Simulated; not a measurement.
Reactions of C₄H₈O₃, SMILES `COC(=O)CCO`.

Isolated molecules relaxed with PBE0-D4/def2-TZVP; ΔE leaves out vibrations. CCSD(T)/CBS is the MP2 limit (def2-TZVPP, def2-QZVPP) plus CCSD(T) − MP2 in def2-TZVPP, frozen cores. This one scheme is used for every species. DFT in def2-TZVPP. B3LYP here is the variant with VWN-RPA as its local correlation; programs differ in this. One conformer a species, not always the lowest.

```tsv
reaction	B3LYP-D4 (kcal/mol)	CCSD(T)/CBS(def2) (kcal/mol)
`COC(=O)CCO` + `CCCCCCCC` → `CCCCCCCCCCO` + `COC=O`	10.9	10.1
`COC(=O)CCO` + `BO` → `BOCO` + `COC(C)=O`	5.3	7.1
`COC(=O)CCO` + `O[SiH2]O` → `OCO[SiH2]O` + `COC(C)=O`	4.5	6.7
`COC(=O)CCO` + `C#CO` → `C#COC(=O)OC` + `CCO`	5.1	6.8
`COC(=O)CCO` + H₂ → `CCO` + `COC=O`	-5.6	-4.7
```

Largest T1 diagnostic: 0.015, for `COC=O`.

Wall-clock times of runs on species here: PBE0-D4/def2-TZVP vibrational analysis (9 runs), 0.15 s to 2.2 min each. They ran on 2 to 4 threads of various Arm Neoverse and Intel Xeon processors (where recorded). Some shared hosts; development build.
